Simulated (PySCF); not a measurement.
**Löwdin shares of the frontier orbitals**

Compound: C3H13NO2Si3.
Structure used (PBE0-D3(BJ)/def2-SVP), in Å, numbered top down from 1:
```
atom  x, y, z in Å
C1    -3.6310   -0.8907   -0.3560
N2    -2.2965   -0.3948   -0.1210
C3    -2.0661    1.0113   -0.3251
C4    -1.3346   -1.2549    0.2878
O5    -1.5239   -2.4534    0.4748
Si6    0.4980   -0.9183    0.6827
O7     1.0463    0.6488    0.4885
Si8    2.4540    1.5346    0.3559
Si9    4.1576    0.2193   -0.5895
H10   -3.9359   -0.7124   -1.4009
H11   -3.6364   -1.9690   -0.1535
H12   -4.3567   -0.3897    0.3067
H13   -1.0225    1.2616   -0.0965
H14   -2.2761    1.2966   -1.3705
H15   -2.7221    1.6137    0.3269
H16    1.2717   -1.8096   -0.2270
H17    0.6744   -1.3322    2.1011
H18    2.1696    2.7244   -0.5016
H19    2.8736    2.0227    1.7064
H20    3.7651   -0.2358   -1.9586
H21    5.4185    1.0189   -0.6833
H22    4.4096   -0.9840    0.2628
```

Method: TDDFT wB97X-D/def2-SVPD, vertical, gas phase, core orbitals frozen in the response in PySCF 2.14.0, density-fitted response routines.

Kohn–Sham orbitals with the atoms that hold most of them (Löwdin shares over 4%, at most four atoms; ? is withheld):

| orbital | ε (eV) | atoms |
| --- | --- | --- |
| HOMO-3 | -10.71 | O7 28%, Si8 14%, Si6 13%, H17 12% |
| HOMO-2 | -9.88 | Si9 28%, Si8 25%, O7 18%, H19 6% |
| HOMO-1 | -9.12 | ? |
| HOMO | -9.07 | O5 55%, C4 16%, Si6 10%, N2 6% |
| LUMO | ? | ? |
| LUMO+1 | 1.47 | C4 28%, Si6 19%, O5 19%, N2 13% |
| LUMO+2 | 1.87 | Si9 32%, Si8 17%, Si6 10%, H22 7% |

Problem. Which atoms hold the HOMO-1, and with what shares?

Solution. N2 (bonded to 3 C) 41%; O5 (bonded to C) 26%; C4 (bonded to N, O and Si) 7%; C3 (bonded to N and 3 H) 7%. By element: nitrogen 41%, oxygen 26% or more, carbon 14% or more.

Problem. Which atoms hold the LUMO, and with what shares?

Solution. Si8 (bonded to O, Si and 2 H) 27%; Si9 (bonded to Si and 3 H) 18%; Si6 (bonded to C, O and 2 H) 10%; O7 (bonded to 2 Si) 9%. By element: silicon 55%, oxygen 9% or more.

Problem. What is the LUMO energy, and the HOMO–LUMO gap?

Solution. ε(LUMO) = 1.17 eV; the gap is 10.24 eV (0.3763 hartree).

Problem. How does S1 compare with the orbital gap of 10.24 eV?

Solution. S1 is at 5.01 eV (f = 0.0031), 5.23 eV below the gap, made of HOMO→LUMO+1 (88%). Its leading pair isn't HOMO and LUMO; the energies of that pair differ by 10.53 eV. Without the coupling terms of the response equations the lowest excitation would equal the gap.

Problem. Give energy, strength and leading configuration of S1 and S3, and follow the Löwdin shares of the leading atoms from the occupied to the empty orbital.

Solution. 
- S1 (5.01 eV, f 0.0031), HOMO→LUMO+1 (88%): O5 55% → 19%, C4 16% → 28%, Si6 10% → 19%
- S3 (6.41 eV, f 0.044), HOMO-2→LUMO (81%): Si9 28% → 18%, Si8 25% → 27%

Löwdin shares depend on the basis, the more so with diffuse functions.

One conformer stands for the species.

Cost: the TDDFT wB97X-D/def2-SVPD run behind this (22 atoms in its input) took 9.2 min on one thread of Arm Neoverse V2, with a peak memory of 1.5 GiB. The host was shared, so the time is rough.
